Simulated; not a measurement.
Species: Pa LXXXII. Configuration: [Ne].

Method: Dirac Kohn-Sham, PBE, spin-unpolarised, spherical densities, finite nucleus; Fermi nuclear charge, rms radius 5.6995 fm; computed with a radial shooting solver on a logarithmic mesh with Libxc functionals.

Energy parts (eV):
part                       energy
total                  -482003.45
kinetic                 619901.02
electron-nucleus      -1126003.96
Hartree                  29092.77
exchange-correlation     -4993.28

Orbitals (lengths in bohr, moments of r in powers of bohr):
| orbital | occ. | eigenvalue (eV) | <r^4> |
|---|---|---|---|
| 1s1/2 | 2 | -121057.7 | 2.069e-07 |
| 2s1/2 | 2 | -28856.73 | 0.00002643 |
| 2p1/2 | 2 | -28254.37 | 0.00001497 |
| 2p3/2 | 4 | -24505.15 | 0.00002713 |
| 3s1/2 | 0 | -11946.38 | 0.0006982 |
| 3p1/2 | 0 | -11742.09 | 0.0005634 |
| 3p3/2 | 0 | -10689.44 | 0.0008259 |

The highest occupied level is 2p3/2 at -24505 eV. The electron density at the nucleus is 5.476e+06 e/bohr^3. Summed over all electrons, <r^2> = 0.02858 bohr^2, which gives a Langevin (diamagnetic) susceptibility term of -0.0226 x 10^-6 cm^3/mol. For comparison, the ionisation energy in NIST's Atomic Spectra Database is 24660 eV (theoretical). In exact Kohn-Sham theory the highest level is minus the ionisation energy, but local and semilocal functionals leave it too shallow, through self-interaction and a potential that decays too fast; potentials with the right tail come closer.

Run time: the calculation behind this took 0.04 s on one thread (processor not recorded).
